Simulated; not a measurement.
`CC(F)[SiH2]F` + `OB[SiH3]` → `CC(F)[SiH2][SiH3]` + `OBF`  (redistribution)

Program: an electronic-structure code. Geometries: PBE0-D4/def2-TZVP. ΔE: electronic, gas phase. CCSD(T)/CBS adds triple-zeta CCSD(T) − MP2 to the extrapolated MP2 energy (def2 sets, frozen cores). This one scheme is used for every species. Functionals use def2-TZVPP. B3LYP here is the variant with VWN-RPA as its local correlation; programs differ in this. One conformer a species, not always the lowest.

`CC(F)[SiH2]F`:

Cartesian coordinates in Å:
```
C -0.604 0.680 1.087
C -0.157 -0.569 0.364
F 0.776 -1.250 1.157
Si 0.613 -0.252 -1.332
F 1.722 0.894 -1.201
H 0.230 1.370 1.228
H -1.017 0.426 2.066
H -1.379 1.192 0.511
H -1.011 -1.249 0.233
H 1.266 -1.475 -1.851
H -0.439 0.234 -2.262
```

`OB[SiH3]`:

Z-matrix (Å, degrees):
```
Si
B 1 2.027
H 1 1.492 2 109.6
H 1 1.488 2 113.7 3 -121.5
H 1 1.492 2 109.6 3 117.0
O 2 1.350 1 119.4 3 121.3
H 2 1.206 1 121.4 3 -58.6
H 6 0.962 2 113.7 1 -180.0
```

`CC(F)[SiH2][SiH3]`:

Z-matrix (Å, degrees):
```
C
C 1 1.509
H 1 1.093 2 110.6
H 1 1.093 2 110.1 3 119.5
H 1 1.092 2 111.1 3 -120.6
F 2 1.403 1 108.9 3 57.7
Si 2 1.909 1 114.5 3 178.5
H 2 1.097 1 109.9 3 -58.4
Si 7 2.339 2 110.4 1 -171.2
H 7 1.491 2 107.9 1 68.1
H 7 1.489 2 108.9 1 -49.2
H 9 1.486 7 110.7 2 66.4
H 9 1.488 7 110.1 2 -173.2
H 9 1.489 7 109.7 2 -53.9
```

`OBF`:

Cartesian coordinates in Å:
```
O -0.527 -0.229 -0.823
B 0.208 0.318 0.160
F 0.513 -0.392 1.245
H -0.783 -1.141 -0.648
H 0.589 1.443 0.066
```

```tsv
level	ΔE (kJ/mol)	difference from CCSD(T)/CBS
PBE-D4	-59.3	-12.1
r2SCAN-D4	-54.7	-7.5
PBE0-D4	-58.6	-11.4
B3LYP-D4	-51.1	-3.9
ωB97X-V	-48.7	-1.5
ωB97M-V	-48.6	-1.4
B2PLYP	-47.3	-0.1
PBE	-56.7	-9.5
r2SCAN	-53.8	-6.6
PBE0	-56.2	-9.0
B3LYP	-47.1	0.1
HF/def2-TZVPP	-43.7	3.5
MP2/def2-TZVPP	-49.0	-1.8
SCS-MP2/def2-TZVPP	-44.6	2.6
CCSD/def2-TZVPP	-48.6	-1.4
CCSD(T)/def2-TZVPP	-50.5	-3.3
HF/def2-QZVPP	-41.6	5.6
MP2/def2-QZVPP	-46.4	0.8
SCS-MP2/def2-QZVPP	-42.2	5.0
HF/CBS(def2)	-41.3	5.9
MP2/CBS(def2)	-45.7	1.5
CCSD/CBS(def2)	-45.3	1.9
CCSD(T)/CBS	-47.2	0
```

Largest T1 diagnostic among the species: 0.014.

The D4 term adds −4.0 kJ/mol with B3LYP and −2.4 kJ/mol with PBE0; it sums over pairs of atoms, weighted by their polarisabilities, and B3LYP, whose exchange is more repulsive, gets the larger term. In def2-TZVPP, CCSD(T) changes the Hartree–Fock value by −6.7 kJ/mol (the triples alone add −1.9 kJ/mol) and MP2 changes it by −5.3 kJ/mol.

CCSD(T)/CBS has its own doubt, a few kJ/mol and more with outer-core shells, so smaller differences from it don't rank the levels.

Wall-clock times of runs on species here (5 to 14 atoms): PBE-D4/def2-TZVPP single point (4 runs), 1.8 to 2.8 s each on 2 to 4 threads; B3LYP-D4/def2-TZVPP single point (4 runs), 2.2 to 6 s each on 2 to 4 threads; B97M-V/def2-TZVPP single point (2 runs), 4.5 to 7 s each on 2 threads; MP2/def2-QZVPP single point (3 runs), 11 to 27 s each on 2 to 4 threads; PBE0-D4/def2-TZVP vibrational analysis (2 runs), 33 to 57 s each on 2 threads; CCSD(T)/def2-QZVPP single point, 80 s on 2 threads. They ran on Arm Neoverse V1 or Arm Neoverse V2 (where recorded). Some hosts were shared with other jobs. The program was a development build.
